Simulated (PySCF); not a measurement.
Al(H)(Me)2(PH3) (C2H10AlP), SMILES P.[CH3][AlH][CH3] (of its parts, which are bonded in the computed structure), neutral, multiplicity 1. Atoms are numbered in the order given.

```xyz
14

Al     0.7602     0.5231     0.0000
H      0.5266     2.1087     0.0000
C      1.2629    -0.3445     1.7076
H      0.7119     0.0547     2.5769
H      2.3356    -0.1739     1.9144
H      1.1186    -1.4392     1.6908
C      1.2629    -0.3445    -1.7076
H      2.3356    -0.1739    -1.9144
H      0.7119     0.0547    -2.5769
H      1.1186    -1.4392    -1.6908
P     -1.7702    -0.0668     0.0000
H     -2.5825     0.3847     1.0724
H     -2.1787    -1.4267     0.0000
H     -2.5825     0.3847    -1.0724
```

The structure is a stationary point at B3LYP-D3(BJ)/def2-SVP.

Level of theory: B3LYP/pcSseg-1 (PySCF).

GIAO shieldings, no solvent; atoms alike by connectivity are averaged. δ = σ(ref) − σ: ¹H against TMS (σ = 31.68 ppm); ¹³C against TMS (σ = 181.3 ppm); ³¹P against PH3 (σ = 567.1 ppm), references at their B3LYP-D3(BJ)/def2-TZVP geometries, non-relativistic.

```json
[
 {"nucleus": "¹H", "atoms": "H2", "count": "1", "δ (ppm)": "4.48"},
 {"nucleus": "¹H", "atoms": "H12, H13, H14", "count": "3", "δ (ppm)": "3.35"},
 {"nucleus": "¹H", "atoms": "H4, H5, H6, H8, H9, H10", "count": "6", "δ (ppm)": "-0.30"},
 {"nucleus": "¹³C", "atoms": "C3, C7", "count": "2", "δ (ppm)": "-9.7"},
 {"nucleus": "³¹P", "atoms": "P11", "count": "1", "δ (ppm)": "57.8"}
]
```
